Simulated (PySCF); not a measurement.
The same groups moved round the core (propene cyano+silyl). All species are isolated molecules in the gas phase. One relaxed conformer stands for each flexible species; it need not be the lowest. Strings in code marks are SMILES.

The dipole moment from two functionals at the same geometries (B3LYP-D3(BJ)/def2-TZVP), both in PySCF: PBE-D3(BJ)/def2-TZVP and B3LYP-D3(BJ)/def2-TZVP. B3LYP has the VWN-RPA correlation part, as in Gaussian. 

```
species              B3LYP-D3(BJ)/def2-TZVP (D)
-------------------  --------------------------
`C/C(C#N)=C/[SiH3]`                        3.88
`[SiH3]/C=C(\C)C#N`                        3.57
`C/C([SiH3])=C/C#N`                        4.44
`C/C([SiH3])=C\C#N`                        3.84
`C/C=C(/[SiH3])C#N`                        4.25
`C/C=C(/C#N)[SiH3]`                        4.81
```

Task: What does PBE-D3(BJ)/def2-TZVP give for each?

Result: 
- `C/C(C#N)=C/[SiH3]`: 3.80
- `[SiH3]/C=C(\C)C#N`: 3.45
- `C/C([SiH3])=C/C#N`: 4.38
- `C/C([SiH3])=C\C#N`: 3.70
- `C/C=C(/[SiH3])C#N`: 4.13
- `C/C=C(/C#N)[SiH3]`: 4.72
Over these rows, drawn at random from the members with no instability flagged (it was tested for open shells, ions and some series alone), PBE minus B3LYP-D3(BJ): mean -0.10 D, from -0.14 D to -0.07 D.
